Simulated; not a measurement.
The cluster ScC₄, relaxed as a doublet with UKS PBE0-D4/def2-SVP, starting from the GFN2-xTB geometry. Force threshold 0.02 eV/Å.

The relaxation made no stability test and no search for a lower SCF solution. No other spin state of charge 0 was run. The structure comes from a short search, and lower isomers may exist.

Start:

```xyz
5

Sc    0.651   -0.366   -1.220
C    -0.254    1.513   -0.644
C    -0.230   -0.454    0.907
C    -0.464    0.844    0.393
C     0.297   -1.537    0.564
```

(1) Estimate the energy that the relaxation releases and the steps that it takes.

(2) Does the start keep its bonding and symmetry?

(3) Predict the relaxed structure.

## Answers

(1) 1.3 kcal/mol, in 5 steps; 6 s on 4 threads of Intel Xeon 6975P-C on a shared host. No frequencies were taken in this run, so the end may be a saddle point.

(2) By distances, no bond broke or formed. The bond that changes most is Sc1–C4, from 2.30 to 2.25 Å (atoms count from 1). The end is the same structure that another start reached, the lowest one found. Point group C2v at the start, C2v at the end, both within 0.05 Å.

(3) 
```
atom    x (Å)    y (Å)    z (Å)
 Sc1   0.6368  -0.3580  -1.1938
  C2  -0.2621   1.5398  -0.6476
  C3  -0.2215  -0.4457   0.8818
  C4  -0.4509   0.8238   0.3788
  C5   0.2978  -1.5599   0.5807
```
Bond lengths: 4 × C–Sc 2.17 to 2.25 Å; 3 × C–C 1.27 to 1.38 Å.
